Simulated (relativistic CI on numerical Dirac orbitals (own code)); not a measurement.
**What each ingredient does to the levels of Bk⁷⁸⁺**

Base calculation: Dirac-Coulomb-Breit CI, orbitals from a KLI potential per configuration, a model potential for QED, unscaled Slater integrals.

Configuration list (outside the closed core [Ne]): 3s2.3p6.3d, 3s2.3p5.3d2, 3s.3p6.3d2, 3s2.3p6.4s, 3s2.3p6.4p, 3s2.3p6.4d, 3s2.3p5.3d.4s, 3s2.3p6.4f, 3s2.3p5.3d.4p, 3s2.3p5.3d.4d, 3s2.3p5.3d.4f, 3s.3p6.3d.4s, 3s2.3p6.5s, 3s.3p6.3d.4p, 3p6.3d2.4p, 3s2.3p6.5p, 3s2.3p6.5d, 3s2.3p6.5f, 3s.3p6.3d.4d, 3s2.3p6.5g, 3s.3p6.3d.4f, 3p6.3d3, 3p5.3d4, 3p5.3d3.4s, 3p6.3d2.4s, 3p5.3d2.4s2, 3p6.3d2.4d, 3p5.3d3.4d, 3p5.3d2.4s.4d. Double excitations out of closed p, d and f shells are left out; levels of such configurations are missing from the list, as are those of other unlisted configurations, and high levels can miss mixing partners. These lack a partner that the ground configuration has and come out too high: 3s2.3p5.3d.4p, 3s2.3p5.3d.4f.

The lowest level and the first level of each name with at least 55 % of one term (blank where a level has no safe partner in the second run):

| Level | Base (eV) | Shift (eV) |
| --- | --- | --- |
| 3s2.3p6.3d 2D_3/2 | 0.00 | 0.00 |
| 3s2.3p6.3d 2D_5/2 | 271.63 | +0.01 |
| 3s2.3p5.3d2 4D°_1/2 | 370.81 | +2.85 |
| 3s2.3p5.3d2 4G°_9/2 | 630.89 | +2.73 |
| 3s2.3p5.3d2 2H°_11/2 | 645.65 | +1.03 |
| 3s2.3p5.3d2 2G°_9/2 | 671.48 | -1.33 |
| 3s2.3p5.3d2 2F°_5/2 | 707.69 | -4.84 |
| 3s2.3p5.3d2 2P°_1/2 | 715.82 | -5.67 |
| 3s2.3p5.3d2 4G°_11/2 | 900.85 | +2.17 |
| 3s2.3p5.3d2 2H°_9/2 | 1970.79 | +0.16 |
| 3s.3p6.3d2 4F_3/2 | 2034.98 | +1.81 |
| 3s.3p6.3d2 4F_7/2 | 2301.61 | +2.11 |
| 3s.3p6.3d2 4P_3/2 | 2316.85 | +0.75 |
| 3s.3p6.3d2 2G_9/2 | 2324.69 | -0.39 |
| 3s.3p6.3d2 2F_5/2 | 2329.88 | -0.78 |
| 3s.3p6.3d2 2G_7/2 | 2337.45 | -1.64 |
| 3s.3p6.3d2 2P_1/2 | 2349.99 | -2.53 |
| 3s.3p6.3d2 4F_9/2 | 2573.81 | +1.75 |

At this charge energies of transitions that change n are usually good to better than 1 %, and those within a shell (Δn = 0) to a few per cent.

One thing was changed in a second run, which moved the levels as shown. Which?
A. configuration mixing switched off
B. QED terms removed
C. valence Slater integrals scaled by 0.9
D. non-relativistic limit
E. Breit term removed

C. Valence Slater integrals scaled by 0.9. Scaling acts on the splittings between terms and on the mixing, and leaves the fine structure of pure LS terms nearly alone; in jj coupling it moves the levels of one term differently.

LS names give the leading component of a level, which can be under half, so a name can repeat, a term be missing and a line seem to break the LS rules.

Two timed runs behind this took 3.3 s of wall time each, on one thread of Arm Neoverse V1. The hosts were shared with other jobs, which can slow a run.
